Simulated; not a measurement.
Born–Oppenheimer molecular dynamics of CH11AlN2 (15 atoms, charge 0, multiplicity 1). It starts from a rough guess of a transition structure, not a stationary point.

All numbers below come from an electronic-structure code, UKS PBE0-D4/STO-3G.

```json
{
 "ensemble": "NVE (velocity Verlet)",
 "time step": "0.5 fs",
 "steps asked": "150",
 "starting velocities drawn for": "100 K",
 "seed": "64662"
}
```

Frames 1 fs apart, positions in Å, forces in eV/Å.

Velocities at 0.0 fs (Å/ps):

```
Al -0.11 -0.24 -0.73
C -0.60 3.06 3.65
H 8.84 9.34 9.43
H -0.38 9.81 -5.82
H 3.55 -3.11 10.10
N -0.55 -1.39 -0.22
H 5.48 -3.32 -9.04
N -1.18 0.03 -2.54
H 13.16 15.15 14.45
H -15.88 -5.38 -1.79
H -5.90 -3.55 -1.13
H 9.43 -19.43 9.74
H 4.23 -12.68 5.81
H -1.39 -6.37 -9.88
H 13.03 8.33 -7.51
```

```xyz
15
Properties=species:S:1:pos:R:3:forces:R:3 time_fs=0.0 energy_less_start_eV=0.000 T=100
Al -0.972 -0.091 -0.603 -0.83 2.24 -0.44
C 0.757 -1.585 -0.770 -1.52 1.37 -0.03
H -1.348 -0.124 -2.098 0.51 0.08 0.84
H -2.036 -0.540 0.431 0.98 0.29 -0.63
H 0.044 1.251 0.855 -0.08 0.38 -0.66
N -0.501 2.036 -0.088 0.49 -6.82 1.47
H 0.527 -0.740 0.320 0.68 -0.23 0.81
N 0.485 0.096 1.378 -1.14 1.47 -3.15
H 0.034 -2.368 -1.012 0.01 -0.22 -0.01
H 1.085 -1.146 -1.716 0.20 -0.07 -0.04
H 1.624 -2.086 -0.338 0.11 0.08 0.33
H -1.237 2.622 0.282 -1.18 0.99 0.38
H 0.197 2.626 -0.519 0.92 0.91 -0.94
H -0.092 -0.174 2.167 -0.66 -0.63 1.32
H 1.433 0.223 1.710 1.50 0.16 0.76
15
Properties=species:S:1:pos:R:3:forces:R:3 time_fs=1.0 energy_less_start_eV=-0.057 T=134
Al -0.973 -0.091 -0.604 -0.60 2.44 -0.22
C 0.756 -1.582 -0.766 -1.07 1.69 0.12
H -1.337 -0.114 -2.085 0.43 0.03 0.53
H -2.031 -0.529 0.423 0.84 0.19 -0.49
H 0.047 1.250 0.862 -0.12 0.30 -0.74
N -0.501 2.032 -0.087 0.82 -6.92 1.32
H 0.536 -0.745 0.315 0.60 -0.18 0.76
N 0.483 0.097 1.375 -0.23 1.55 -2.64
H 0.046 -2.355 -0.998 -0.57 -0.77 -0.15
H 1.070 -1.151 -1.718 0.31 0.00 -0.08
H 1.619 -2.089 -0.337 0.21 0.12 0.31
H -1.234 2.608 0.294 -1.32 1.22 0.42
H 0.206 2.618 -0.517 0.71 0.87 -0.83
H -0.096 -0.184 2.163 -0.45 -0.55 1.21
H 1.452 0.232 1.706 0.44 -0.01 0.49
15
Properties=species:S:1:pos:R:3:forces:R:3 time_fs=2.0 energy_less_start_eV=-0.187 T=209
Al -0.973 -0.090 -0.605 -0.16 2.58 -0.01
C 0.754 -1.577 -0.762 -0.72 1.71 0.20
H -1.322 -0.104 -2.067 0.31 0.00 0.07
H -2.019 -0.516 0.409 0.56 0.05 -0.22
H 0.049 1.251 0.862 -0.16 0.29 -0.75
N -0.501 2.023 -0.086 0.88 -5.86 1.19
H 0.550 -0.751 0.317 0.43 -0.05 0.71
N 0.482 0.098 1.369 0.47 1.33 -1.50
H 0.053 -2.349 -0.985 -0.90 -1.04 -0.21
H 1.058 -1.157 -1.721 0.38 0.05 -0.08
H 1.616 -2.091 -0.334 0.20 0.20 0.22
H -1.243 2.605 0.310 -0.68 0.81 0.07
H 0.221 2.618 -0.524 -0.02 0.38 -0.40
H -0.105 -0.198 2.171 0.14 -0.25 0.52
H 1.476 0.241 1.707 -0.72 -0.19 0.17
15
Properties=species:S:1:pos:R:3:forces:R:3 time_fs=3.0 energy_less_start_eV=-0.279 T=265
Al -0.973 -0.088 -0.606 0.42 2.64 0.16
C 0.751 -1.570 -0.759 -0.67 1.28 0.15
H -1.303 -0.094 -2.048 0.16 -0.01 -0.45
H -2.002 -0.502 0.394 0.17 -0.12 0.14
H 0.049 1.256 0.855 -0.21 0.31 -0.70
N -0.500 2.011 -0.084 0.69 -4.31 1.14
H 0.568 -0.757 0.325 0.20 0.13 0.67
N 0.480 0.101 1.363 0.78 0.92 -0.31
H 0.052 -2.352 -0.975 -0.80 -0.86 -0.15
H 1.050 -1.162 -1.725 0.41 0.05 -0.04
H 1.614 -2.091 -0.329 0.11 0.30 0.10
H -1.258 2.610 0.326 0.29 0.09 -0.45
H 0.236 2.621 -0.534 -0.82 -0.23 0.09
H -0.112 -0.215 2.183 0.75 0.10 -0.31
H 1.492 0.248 1.709 -1.48 -0.28 -0.05
15
Properties=species:S:1:pos:R:3:forces:R:3 time_fs=4.0 energy_less_start_eV=-0.329 T=295
Al -0.974 -0.085 -0.607 1.04 2.60 0.23
C 0.748 -1.563 -0.755 -0.91 0.55 -0.03
H -1.284 -0.084 -2.034 0.02 0.00 -0.91
H -1.983 -0.490 0.380 -0.26 -0.28 0.52
H 0.048 1.263 0.841 -0.23 0.34 -0.59
N -0.499 1.995 -0.082 0.39 -2.91 1.07
H 0.588 -0.762 0.341 -0.06 0.36 0.66
N 0.480 0.104 1.356 0.79 0.45 0.51
H 0.044 -2.363 -0.965 -0.36 -0.33 -0.02
H 1.046 -1.167 -1.729 0.40 0.03 0.05
H 1.614 -2.089 -0.322 -0.01 0.38 -0.01
H -1.270 2.615 0.338 1.05 -0.57 -0.85
H 0.243 2.623 -0.543 -1.32 -0.70 0.42
H -0.112 -0.231 2.193 1.11 0.37 -0.91
H 1.495 0.252 1.711 -1.65 -0.27 -0.13
15
Properties=species:S:1:pos:R:3:forces:R:3 time_fs=5.0 energy_less_start_eV=-0.414 T=346
Al -0.974 -0.081 -0.607 1.56 2.43 0.15
C 0.744 -1.555 -0.751 -1.25 -0.18 -0.26
H -1.263 -0.074 -2.028 -0.08 0.02 -1.18
H -1.966 -0.480 0.371 -0.63 -0.41 0.82
H 0.044 1.274 0.821 -0.22 0.33 -0.43
N -0.498 1.978 -0.078 0.09 -1.93 0.91
H 0.608 -0.764 0.362 -0.31 0.62 0.68
N 0.479 0.107 1.350 0.61 0.01 0.81
H 0.032 -2.378 -0.955 0.18 0.29 0.10
H 1.045 -1.171 -1.732 0.34 -0.02 0.15
H 1.614 -2.082 -0.316 -0.11 0.42 -0.08
H -1.273 2.615 0.341 1.36 -0.97 -0.99
H 0.238 2.617 -0.549 -1.40 -0.92 0.51
H -0.102 -0.244 2.194 1.11 0.47 -1.14
H 1.482 0.254 1.712 -1.25 -0.15 -0.07
15
Properties=species:S:1:pos:R:3:forces:R:3 time_fs=6.0 energy_less_start_eV=-0.583 T=446
Al -0.973 -0.076 -0.608 1.86 2.12 -0.05
C 0.739 -1.547 -0.747 -1.56 -0.65 -0.48
H -1.244 -0.065 -2.033 -0.14 0.06 -1.15
H -1.955 -0.475 0.369 -0.81 -0.45 0.94
H 0.038 1.287 0.797 -0.16 0.26 -0.19
N -0.496 1.959 -0.074 -0.20 -1.47 0.63
H 0.625 -0.760 0.390 -0.52 0.85 0.72
N 0.479 0.111 1.344 0.30 -0.32 0.58
H 0.021 -2.390 -0.945 0.58 0.75 0.15
H 1.048 -1.176 -1.734 0.26 -0.09 0.22
H 1.612 -2.072 -0.310 -0.16 0.43 -0.08
H -1.263 2.606 0.336 1.18 -1.04 -0.83
H 0.219 2.603 -0.550 -1.06 -0.86 0.34
H -0.081 -0.252 2.185 0.75 0.35 -0.93
H 1.458 0.255 1.712 -0.34 0.05 0.13
15
Properties=species:S:1:pos:R:3:forces:R:3 time_fs=7.0 energy_less_start_eV=-0.778 T=561
Al -0.972 -0.071 -0.609 1.90 1.64 -0.34
C 0.733 -1.540 -0.743 -1.75 -0.74 -0.66
H -1.226 -0.054 -2.049 -0.17 0.11 -0.83
H -1.952 -0.473 0.377 -0.75 -0.37 0.81
H 0.031 1.303 0.772 -0.02 0.11 0.15
N -0.495 1.939 -0.069 -0.44 -1.53 0.20
H 0.636 -0.748 0.425 -0.65 1.01 0.75
N 0.480 0.114 1.339 0.07 -0.48 -0.03
H 0.016 -2.395 -0.933 0.76 0.91 0.11
H 1.053 -1.182 -1.734 0.17 -0.14 0.25
H 1.609 -2.058 -0.306 -0.16 0.42 0.01
H -1.242 2.588 0.323 0.51 -0.76 -0.42
H 0.191 2.582 -0.547 -0.36 -0.52 -0.07
H -0.053 -0.257 2.167 0.09 0.03 -0.32
H 1.431 0.256 1.713 0.79 0.31 0.40
15
Properties=species:S:1:pos:R:3:forces:R:3 time_fs=8.0 energy_less_start_eV=-0.903 T=635
Al -0.970 -0.065 -0.610 1.72 1.03 -0.64
C 0.726 -1.534 -0.741 -1.80 -0.46 -0.79
H -1.210 -0.042 -2.072 -0.18 0.16 -0.32
H -1.956 -0.475 0.392 -0.50 -0.21 0.48
H 0.024 1.320 0.748 0.22 -0.14 0.60
N -0.493 1.918 -0.065 -0.59 -1.93 -0.41
H 0.642 -0.726 0.467 -0.67 1.01 0.69
N 0.480 0.117 1.333 0.25 -0.38 -0.55
H 0.018 -2.391 -0.921 0.68 0.75 -0.01
H 1.060 -1.189 -1.732 0.08 -0.19 0.20
H 1.605 -2.039 -0.301 -0.13 0.40 0.17
H -1.216 2.562 0.305 -0.52 -0.15 0.19
H 0.160 2.555 -0.546 0.52 -0.01 -0.64
H -0.025 -0.262 2.146 -0.68 -0.42 0.49
H 1.410 0.260 1.718 1.60 0.53 0.54
15
Properties=species:S:1:pos:R:3:forces:R:3 time_fs=9.0 energy_less_start_eV=-0.951 T=664
Al -0.968 -0.058 -0.611 1.43 0.35 -0.91
C 0.717 -1.528 -0.738 -1.68 0.14 -0.86
H -1.195 -0.029 -2.099 -0.21 0.20 0.21
H -1.965 -0.479 0.412 -0.15 0.00 0.05
H 0.019 1.336 0.730 0.53 -0.44 1.11
N -0.493 1.896 -0.060 -0.62 -2.18 -1.15
H 0.641 -0.694 0.515 -0.52 0.69 0.36
N 0.481 0.120 1.327 0.93 0.04 -0.21
H 0.027 -2.381 -0.908 0.37 0.29 -0.19
H 1.067 -1.197 -1.727 -0.01 -0.21 0.10
H 1.599 -2.017 -0.294 -0.09 0.40 0.38
H -1.195 2.535 0.290 -1.53 0.51 0.74
H 0.133 2.527 -0.550 1.18 0.37 -1.11
H -0.003 -0.270 2.130 -1.23 -0.75 1.07
H 1.405 0.268 1.728 1.59 0.58 0.40
15
Properties=species:S:1:pos:R:3:forces:R:3 time_fs=10.0 energy_less_start_eV=-0.982 T=682
Al -0.965 -0.052 -0.612 1.13 -0.29 -1.13
C 0.706 -1.521 -0.737 -1.39 0.89 -0.86
H -1.183 -0.014 -2.124 -0.24 0.22 0.67
H -1.975 -0.483 0.432 0.19 0.20 -0.37
H 0.018 1.348 0.723 0.78 -0.66 1.49
N -0.492 1.872 -0.057 -0.67 -1.64 -1.85
H 0.636 -0.657 0.567 -0.17 -0.17 -0.46
N 0.482 0.122 1.322 1.68 0.78 1.59
H 0.039 -2.367 -0.897 -0.08 -0.36 -0.36
H 1.075 -1.208 -1.722 -0.07 -0.21 -0.05
H 1.593 -1.990 -0.284 -0.09 0.42 0.58
H -1.189 2.512 0.282 -1.90 0.74 0.94
H 0.117 2.504 -0.565 1.26 0.33 -1.15
H 0.008 -0.286 2.123 -1.24 -0.70 0.98
H 1.414 0.283 1.742 0.81 0.44 -0.02
15
Properties=species:S:1:pos:R:3:forces:R:3 time_fs=11.0 energy_less_start_eV=-0.985 T=684
Al -0.961 -0.045 -0.614 0.86 -0.82 -1.27
C 0.695 -1.514 -0.736 -1.05 1.52 -0.81
H -1.173 0.004 -2.142 -0.28 0.23 0.97
H -1.983 -0.485 0.448 0.45 0.35 -0.69
H 0.026 1.353 0.729 0.79 -0.68 1.48
N -0.492 1.847 -0.054 -0.80 -0.29 -2.17
H 0.628 -0.621 0.614 0.31 -1.57 -1.82
N 0.484 0.126 1.317 2.02 1.78 4.50
H 0.050 -2.357 -0.890 -0.48 -0.95 -0.48
H 1.082 -1.221 -1.717 -0.12 -0.17 -0.19
H 1.585 -1.960 -0.268 -0.14 0.45 0.71
H -1.200 2.497 0.282 -1.38 0.32 0.67
H 0.113 2.483 -0.591 0.77 -0.10 -0.72
H 0.007 -0.308 2.125 -0.79 -0.23 0.29
H 1.431 0.301 1.755 -0.17 0.17 -0.47
```

Of the whole run (75 fs, mean temperature of the second half 1343 K): The conserved energy stayed within 0.6 meV per atom of its start (net change -0.26 meV per atom), so the integration is sound. The system heated up, since it started high on the potential surface and ran downhill. A run of 0.075 ps of so small a system gives no equilibrium averages. The orbitals stay closed-shell, which can raise the energy where a bond breaks towards radicals; this wasn't checked here. Limits of this set-up: minimal basis.

Time of the run: 9.4 min on 1 CPU thread of a shared host.
